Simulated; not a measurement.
CH3AlF2, triplet, at the geometry of the source list (a higher spin typed on purpose: for a closed-shell molecule this is an excited state).

The input:
Input:
```yaml
crystal:
  periodic: [false, false, false]
  atoms:
    - {symbol: Al, position_ang: [0.81490000, 0.63880000, 0.02570000]}
    - {symbol: C, position_ang: [-0.73830000, -0.57370000, -0.02260000]}
    - {symbol: H, position_ang: [-0.54080000, -1.44460000, -0.64760000]}
    - {symbol: H, position_ang: [-1.61470000, -0.06150000, -0.41760000]}
    - {symbol: H, position_ang: [-0.97760000, -0.94770000, 0.97280000]}
    - {symbol: F, position_ang: [0.76570000, 2.19320000, -0.52460000]}
    - {symbol: F, position_ang: [2.29070000, 0.19550000, 0.61400000]}
basis:
  gaussian:
    orbitals: 6-31+G_.json
hamiltonian:
  xc: blyp
magnetization: {spin_polarized: true, initial_magnetization: 2}
```
The basis file holds 6-31+G* in the JSON format of the Basis Set Exchange.

### Question
Give the total energy at the level BLYP/6-31+G*.

### Answer
-963.839876 Ry

### Question
Give the <S^2> at the level BLYP/6-31+G*.

### Answer
2.003

### Question
What is the computed number of basis functions (BLYP/6-31+G*)?

### Answer
86
